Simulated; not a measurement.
Conformers of CH₇ClO₃Si₂ (`O[SiH](O)C[SiH](O)Cl`), each relaxed with PBE0-D4/def2-TZVP. CBS adds the triple-zeta coupled-cluster correction to the MP2 limit.

Not all of them had a frequency check.

Conformer A:

```xyz
14

O     1.472    1.109   -1.395
Si    1.171   -0.333   -0.687
O     1.579   -0.344    0.924
C    -0.641   -0.753   -0.669
Si   -1.602    0.237    0.573
O    -1.016    0.017    2.074
Cl   -1.426    2.233   -0.003
H     0.874    1.827   -1.167
H     2.017   -1.300   -1.421
H     2.492   -0.154    1.149
H    -1.053   -0.605   -1.672
H    -0.761   -1.812   -0.410
H    -3.051   -0.038    0.610
H    -0.054   -0.083    2.094
```

Conformer B:

Cartesian coordinates in Å:
```
O -1.069 -0.641 -1.414
Si 0.443 -0.953 -0.808
O 1.605 -0.025 -1.496
C 0.330 -0.470 0.967
Si -0.290 1.265 1.266
O -1.532 1.623 0.273
Cl -0.942 1.398 3.216
H -1.318 -0.999 -2.266
H 0.750 -2.386 -1.065
H 2.006 -0.303 -2.319
H 1.306 -0.585 1.449
H -0.365 -1.156 1.465
H 0.786 2.271 1.142
H -1.709 0.963 -0.410
```

**Question.** Which is lowest in electronic energy at CCSD(T)/CBS (frozen core, def2 sets), and by how much? (An estimate is asked.)

**Answer.** The calculation gave: A; B lies 16.6 kJ/mol higher.

**Question.** Give the energies relative to A (kJ/mol) with PBE-D4/def2-TZVPP, PBE0-D4/def2-TZVPP, r2SCAN/def2-TZVPP, HF/def2-TZVPP, HF/CBS(def2), MP2/CBS(def2), CCSD/CBS(def2). (An estimate is asked.)

**Answer.** The program gave:
```csv
level,B
PBE-D4/def2-TZVPP,18.2
PBE0-D4/def2-TZVPP,17.4
r2SCAN/def2-TZVPP,16.5
HF/def2-TZVPP,10.6
HF/CBS(def2),10.3
MP2/CBS(def2),17.0
CCSD/CBS(def2),15.3
```

Wall times of runs on species here (14 atoms): PBE0-D4/def2-TZVPP single point (2 runs), 7.5 to 9.5 s each; PBE-D4/def2-TZVPP single point (2 runs), 11 to 13 s each; CCSD(T)/def2-TZVPP single point (2 runs), 16 to 38 s each; PBE0-D4/def2-TZVP relaxation (2 runs), 84 to 98 s each. They ran on one NVIDIA H100 GPU, with 2 threads of AMD EPYC 7R13. The hosts and some GPUs were shared, and the program was a development build.
